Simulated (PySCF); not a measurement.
# Mass spectrum arithmetic for [closo-2-(Me)B11H10]2-

Species: [CH13B11]2-.

Calculated from isotope tables alone.

**Question.** What are the average molar mass and the monoisotopic mass?

**Answer.** For [CH13B11]2-, with standard atomic weights, 11 × 10.810 + 13 × 1.008 + 1 × 12.011 = 144.025 g/mol. From the most abundant isotopes (11B, 1H, 12C), 11 × 11.009305 + 13 × 1.007825 + 1 × 12.000000 = 146.2041 u for neutral atoms; the ion's mass is 146.2052 u once 2 electron masses (0.000549 u) are added.

**Question.** Work out the cluster of the ion itself, one line a nominal mass.

**Answer.** 
| nominal mass | m/z (centroid) | relative intensity |
| --- | --- | --- |
| 139 | 69.6153 | 0.6 |
| 140 | 70.1135 | 3.2 |
| 141 | 70.6117 | 12.8 |
| 142 | 71.1099 | 36.9 |
| 143 | 71.6081 | 74.3 |
| 144 | 72.1063 | 100.0 |
| 145 | 72.6045 | 81.0 |
| 146 | 73.1027 | 30.2 |
| 147 | 73.6045 | 0.4 |

Cut off at 0.1 %. Abundances used (%; other tables differ somewhat): 10B 19.9, 11B 80.1; 1H 99.9885, 2H 0.0115; 12C 98.93, 13C 1.07.

**Question.** List the species in which a single atom is changed from its most abundant isotope.

**Answer.** Intensity in % of the monoisotopic species:

```csv
isotope,mass shift (u),m/z,intensity (%)
10B,-0.99637,72.6044,273.28
13C,+1.00335,73.6043,1.08
2H,+1.00628,73.6057,0.15
```

Species under 0.02 % are left out.

**Question.** What share of all these ions is the monoisotopic species?

**Answer.** 0.801^11 × 0.999885^13 × 0.9893 = 8.60 %.

**Question.** Elemental analysis, calculated?

**Answer.** B 82.56 %, H 9.10 %, C 8.34 %.

**Question.** What resolving power m/Δm just matches the spacing of the species with one 13C and with one 2H?

**Answer.** They lie 0.00292 u apart at mass 147.21, so m/Δm is about 50000.

The PBE0-D3(BJ)/def2-SVP geometry optimisation behind this (25 atoms in its input) took 13 min (wall time) on one thread of Intel Xeon at 2.5 GHz, with a peak memory of 1.2 GiB. The host was shared with other jobs, which can slow a run.
